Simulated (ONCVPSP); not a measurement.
## Nd (Z = 60): variants of one ONCV potential

Base potential:

```
Element                 : neodymium (Nd)
Generator               : ONCVPSP 4.0.1
Type                    : optimised norm-conserving Vanderbilt (ONCV)
Functional              : LDA (Perdew-Zunger)
Relativity              : scalar-relativistic
Frozen core             : [Kr] 4d10
Valence charge          : 14
Reference configuration : 4f4 5s2 5p6 6s2
Partial waves           : 5s+6s: rc 2.60 bohr, ncon 4, nbas 8, qcut 5 1/bohr, 3 projectors, debl 1.9 Ha; 5p: rc 1.75 bohr, ncon 5, nbas 10, qcut 4.8 1/bohr, 2 projectors, debl 3 Ha; d scattering state at 0.19 Ha: rc 2.10 bohr, ncon 3, nbas 8, qcut 3.9 1/bohr, 2 projectors, debl 0.7 Ha; 4f: rc 1.55 bohr, ncon 4, nbas 8, qcut 12.7 1/bohr, 2 projectors, debl 1.8 Ha
Local potential         : polynomial inside 1.50 bohr (lpopt 5, dvloc0 1 Ha)
Core correction         : Teter function, fcfact 2.75, rcfact 1.5
```

In the d channel the program set the typed energies aside and used 0.050, 0.750 Ha.

All-electron outer shells of the reference configuration (LDA (Perdew-Zunger), scalar-relativistic, ld1.x):

```csv
shell,level (eV),outermost node (bohr),outermost maximum (bohr)
5s,-40.57,0.72,1.32
5p,-22.16,0.77,1.50
6s,-3.64,1.77,3.74
4f,-1.94,–,0.67
```

Cutoffs, loose and tight: the cutoffs (Ha) at which the residual kinetic energy of the hardest occupied pseudo-wave falls to 1 and 0.1 mHa per electron. They do not see the model core or the augmentation charge, which bear on the density cutoff. Test errors are all-electron minus pseudo excitation energies from the reference, over the configurations 4f4 5s2 5p6 6s1; 4f4 5s2 5p6 6s0; 4f3 5s2 5p6 6s0; 4f4 5s2 5p6 6s1 6p1. A dash means not determined; rows that change the core or the reference have their own tests.

```csv
change,outcome,"cutoff, loose","cutoff, tight",bound ghosts,GHOST(+) flags above zero,largest test error (meV)
base,"generated, projector energies reset by the program",59 Ha,100 Ha,none,s,tests left out (the all-electron energies of this program are off by 10 to 40 meV for near-neutral 4f atoms)
f: qcut 9.6,"generated, projector energies reset by the program",45 Ha,107 Ha,none,s,tests left out (the all-electron energies of this program are off by 10 to 40 meV for near-neutral 4f atoms)
f: qcut 10.6,"generated, projector energies reset by the program",49 Ha,100 Ha,none,s,tests left out (the all-electron energies of this program are off by 10 to 40 meV for near-neutral 4f atoms)
f: qcut 14.5,"failed: ERROR pspot: first pseudo wave function has node, program will stop",–,–,–,–,–
f: qcut 16.2,"generated, projector energies reset by the program",101 Ha,111 Ha,none,"s, f",tests left out (the all-electron energies of this program are off by 10 to 40 meV for near-neutral 4f atoms)
f: qcut 17.7,"failed: ERROR pspot: first pseudo wave function has node, program will stop",–,–,–,–,–
f: qcut 18.6,"failed: ERROR pspot: first pseudo wave function has node, program will stop",–,–,–,–,–
```

(1) What comes out with this change to the base: f: qcut 8.1?

Answers

(1) outcome: generated, projector energies reset by the program; cutoff, loose: 107 Ha; cutoff, tight: 143 Ha; bound ghosts: none; GHOST(+) flags above zero: s; largest test error (meV): tests left out (the all-electron energies of this program are off by 10 to 40 meV for near-neutral 4f atoms).

Reading the sweep of the qcut of the f channel (base included, trends over the rows without a ghost): The loose cutoff is not monotonic: lowest 45 Ha at 9.6 1/bohr, highest 107 Ha at 8.1 1/bohr. The generation fails at 14.5, 17.7, 18.6 1/bohr.

Time and hardware: 8 timed runs behind this (3 unconverged or failed) lasted 2.4 to 7.6 s of wall time each (median 7.3 s), on one thread (processor not recorded).
